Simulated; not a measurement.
Species: the europium ion Eu+. Configuration: [Xe] 4f7 6s1 (the NIST ground configuration). Method: scalar-relativistic Kohn-Sham, OLYP, spin-polarised, spherical densities, finite nucleus; open shells are filled with parallel spins first (spin-orbit coupling, left out, can overturn this in heavy ions); Fermi nuclear charge, rms radius 5.1115 fm; computed with a radial shooting solver on a logarithmic mesh with Libxc functionals.

Unscreened Slater integrals over Kohn-Sham orbitals (eV). They are taken over the spin-up orbitals.

\begin{tabular}{lr}
integral & value \\ \hline
F0(6s,6s) & 6.3773 \\
F0(6s,4f) & 8.2564 \\
G3(6s,4f) & 0.32294 \\
F0(6s,5p) & 7.9169 \\
G1(6s,5p) & 0.59591 \\
F0(6s,5s) & 8.0377 \\
G0(6s,5s) & 0.31692 \\
F0(4f,4f) & 27.430 \\
F2(4f,4f) & 12.658 \\
F4(4f,4f) & 7.8700 \\
F6(4f,4f) & 5.6420 \\
F0(4f,5p) & 18.088 \\
F2(4f,5p) & 6.4433 \\
G2(4f,5p) & 3.6432 \\
G4(4f,5p) & 2.7476 \\
F0(4f,5s) & 20.364 \\
G3(4f,5s) & 4.1479 \\
F0(5p,5p) & 15.277 \\
F2(5p,5p) & 8.2082 \\
F0(5p,5s) & 16.398 \\
G1(5p,5s) & 10.924 \\
F0(5s,5s) & 17.875 \\
\end{tabular}

Derived for the open shells (J is the average intra-shell exchange parameter used in DFT+U). 4f: F4/F2 = 0.622, F6/F2 = 0.446, J = (286 F2 + 195 F4 + 250 F6)/6435 = 1.020 eV.

Run time: the run behind this took 0.28 s of wall time on one thread (processor not recorded).
